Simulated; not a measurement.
The gradient vanishes at this geometry of SiH2F2 (point group C2v).

```xyz
5

Si     0.0425     0.0425     0.0038
H      1.5580    -0.0440     0.0682
H     -0.0440     1.5580     0.0682
F     -1.5944     0.0381    -0.0701
F      0.0381    -1.5944    -0.0701
```
Charge 0, spin multiplicity 1.

Task: Is this stationary point a minimum or a saddle point for PBE/def2-TZVP, restricted? Give the evidence from the Hessian.

Result: First-order saddle, 755i cm⁻¹. Vibrational wavenumbers (cm⁻¹): 755i, 444, 736, 759, 820, 939, 1223, 2009, 2032. The lowest imaginary mode moves mainly H2, H3. Stepping along it and relaxing lowers the energy by 57.5 kcal/mol: the bonds are kept, in a shape that is tetrahedral (that point against this one: sorted bond angles differing by up to 68°), and the point group is then C2v (minimum).
